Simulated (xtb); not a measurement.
xtb input (GFN2-xTB):

```bash
xtb mol.xyz --gfn 2 --sp --chrg 0 --uhf 1
```
mol.xyz:
```
2

Ba    -0.00000000    -0.00000000    -0.62886067
Cl     0.00000000     0.00000000     2.07154102
```

Output:

```
-----------------------------------------------------------
     |                   =====================                   |
     |                           x T B                           |
     |                   =====================                   |
     |                         S. Grimme                         |
     |          Mulliken Center for Theoretical Chemistry        |
     |                    University of Bonn                     |
      -----------------------------------------------------------

   xtb is free software: you can redistribute it and/or modify it under
   the terms of the GNU Lesser General Public License as published by
   the Free Software Foundation, either version 3 of the License, or
   (at your option) any later version.

   xtb is distributed in the hope that it will be useful,
   but WITHOUT ANY WARRANTY; without even the implied warranty of
   MERCHANTABILITY or FITNESS FOR A PARTICULAR PURPOSE.  See the
   GNU Lesser General Public License for more details.

   Cite this work as:
   * C. Bannwarth, E. Caldeweyher, S. Ehlert, A. Hansen, P. Pracht,
     J. Seibert, S. Spicher, S. Grimme, WIREs Comput. Mol. Sci., 2020, 11,
     e01493. DOI: 10.1002/wcms.1493

   for GFN2-xTB:
   * C. Bannwarth, S. Ehlert and S. Grimme., J. Chem. Theory Comput., 2019,
     15, 1652-1671. DOI: 10.1021/acs.jctc.8b01176
   for GFN1-xTB:
   * S. Grimme, C. Bannwarth, P. Shushkov, J. Chem. Theory Comput., 2017,
     13, 1989-2009. DOI: 10.1021/acs.jctc.7b00118
   for GFN0-xTB:
   * P. Pracht, E. Caldeweyher, S. Ehlert, S. Grimme, ChemRxiv, 2019, preprint.
     DOI: 10.26434/chemrxiv.8326202.v1
   for GFN-FF:
   * S. Spicher and S. Grimme, Angew. Chem. Int. Ed., 2020, 59, 15665-15673.
     DOI: 10.1002/anie.202004239

   for ALPB and GBSA implicit solvation:
   * S. Ehlert, M. Stahn, S. Spicher, S. Grimme, J. Chem. Theory Comput.,
     2021, 17, 4250-4261. DOI: 10.1021/acs.jctc.1c00471

   for ddCOSMO and CPCM-X implicit solvation:
   * M. Stahn, S. Ehlert, S. Grimme, J. Phys. Chem. A,
     2023, XX, XXXX-XXXX. DOI: 10.1021/acs.jpca.3c04382

   for DFT-D4:
   * E. Caldeweyher, C. Bannwarth and S. Grimme, J. Chem. Phys., 2017,
     147, 034112. DOI: 10.1063/1.4993215
   * E. Caldeweyher, S. Ehlert, A. Hansen, H. Neugebauer, S. Spicher,
     C. Bannwarth and S. Grimme, J. Chem. Phys., 2019, 150, 154122.
     DOI: 10.1063/1.5090222
   * E. Caldeweyher, J.-M. Mewes, S. Ehlert and S. Grimme, Phys. Chem. Chem. Phys.
     2020, 22, 8499-8512. DOI: 10.1039/D0CP00502A

   for sTDA-xTB:
   * S. Grimme and C. Bannwarth, J. Chem. Phys., 2016, 145, 054103.
     DOI: 10.1063/1.4959605

   in the mass-spec context:
   * V. Asgeirsson, C. Bauer and S. Grimme, Chem. Sci., 2017, 8, 4879.
[...]
         3        2.0000           -0.3778423             -10.2816
         4        2.0000           -0.3778423             -10.2816
         5        1.0000           -0.3145521              -8.5594 (HOMO)
         6                         -0.1904492              -5.1824 (LUMO)
         7                         -0.1904492              -5.1824
         8                         -0.0871977              -2.3728
         9                         -0.0258666              -0.7039
        10                         -0.0258666              -0.7039
       ...                                ...                  ...
        18                          0.3710012              10.0955
      -------------------------------------------------------------
                  HL-Gap            0.1241030 Eh            3.3770 eV
             Fermi-level           -0.2991844 Eh           -8.1412 eV

 SCC (total)                   0 d,  0 h,  0 min,  0.005 sec
 SCC setup                      ...        0 min,  0.000 sec (  3.715%)
 Dispersion                     ...        0 min,  0.000 sec (  1.700%)
 classical contributions        ...        0 min,  0.000 sec (  0.623%)
 integral evaluation            ...        0 min,  0.001 sec ( 16.224%)
 iterations                     ...        0 min,  0.003 sec ( 58.219%)
 molecular gradient             ...        0 min,  0.001 sec ( 15.955%)
 printout                       ...        0 min,  0.000 sec (  3.066%)

         :::::::::::::::::::::::::::::::::::::::::::::::::::::
         ::                     SUMMARY                     ::
         :::::::::::::::::::::::::::::::::::::::::::::::::::::
         :: total energy              -5.072992302010 Eh    ::
         :: gradient norm              0.014437011562 Eh/a0 ::
         :: HOMO-LUMO gap              3.377013347637 eV    ::
         ::.................................................::
         :: SCC energy                -5.073755213335 Eh    ::
         :: -> isotropic ES            0.044472943220 Eh    ::
         :: -> anisotropic ES          0.000952518449 Eh    ::
         :: -> anisotropic XC         -0.000400733653 Eh    ::
         :: -> dispersion             -0.001285632177 Eh    ::
         :: repulsion energy           0.000762911325 Eh    ::
         :: add. restraining           0.000000000000 Eh    ::
         :: total charge               0.000000000000 e     ::
         :::::::::::::::::::::::::::::::::::::::::::::::::::::

           -------------------------------------------------
          |                Property Printout                |
           -------------------------------------------------

    * Orbital Energies and Occupations

         #    Occupation            Energy/Eh            Energy/eV
      -------------------------------------------------------------
         1        2.0000           -0.9918736             -26.9903
         2        2.0000           -0.3906960             -10.6314
         3        2.0000           -0.3778423             -10.2816
         4        2.0000           -0.3778423             -10.2816
         5        1.0000           -0.3145521              -8.5594 (HOMO)
         6                         -0.1904492              -5.1824 (LUMO)
         7                         -0.1904492              -5.1824
         8                         -0.0871977              -2.3728
         9                         -0.0258666              -0.7039
        10                         -0.0258666              -0.7039
        11                          0.0087997               0.2395
        12                          0.0087997               0.2395
Note: The following floating-point exceptions are signalling: IEEE_UNDERFLOW_FLAG IEEE_DENORMAL
normal termination of xtb
        13                          0.1000195               2.7217
        14                          0.1018912               2.7726
        15                          0.1018912               2.7726
        16                          0.1021413               2.7794
       ...                                ...                  ...
        18                          0.3710012              10.0955
      -------------------------------------------------------------
                  HL-Gap            0.1241030 Eh            3.3770 eV
             Fermi-level           -0.2991844 Eh           -8.1412 eV

     #   Z          covCN         q      C6AA      α(0)
     1  56 Ba       0.682     0.500  4100.605   291.286
     2  17 Cl       0.682    -0.500   115.244    16.418

 Mol. C6AA /au·bohr⁶  :       5160.339868
 Mol. C8AA /au·bohr⁸  :    1381195.851710
 Mol. α(0) /au        :        307.703845

Wiberg/Mayer (AO) data.
largest (>0.10) Wiberg bond orders for each atom

 ---------------------------------------------------------------------------
     #   Z sym  total        # sym  WBO       # sym  WBO       # sym  WBO
 ---------------------------------------------------------------------------
     1  56 Ba   0.880 --     2 Cl   0.880
     2  17 Cl   0.880 --     1 Ba   0.880
 ---------------------------------------------------------------------------

Topologies differ in total number of bonds
Writing topology from bond orders to xtbtopo.mol

molecular dipole:
                 x           y           z       tot (Debye)
 q only:        0.000       0.000      -2.552
   full:       -0.000      -0.000      -2.347       5.967
molecular quadrupole (traceless):
                xx          xy          yy          xz          yz          zz
 q only:        3.478       0.000       3.478       0.000       0.000      -6.957
  q+dip:        2.765       0.000       2.765      -0.000      -0.000      -5.531
   full:        3.393       0.000       3.393       0.000      -0.000      -6.787

           -------------------------------------------------
          | TOTAL ENERGY               -5.072992302010 Eh   |
          | GRADIENT NORM               0.014437011562 Eh/α |
          | HOMO-LUMO GAP               3.377013347637 eV   |
           -------------------------------------------------

------------------------------------------------------------------------
------------------------------------------------------------------------
 total:
 SCF:
```
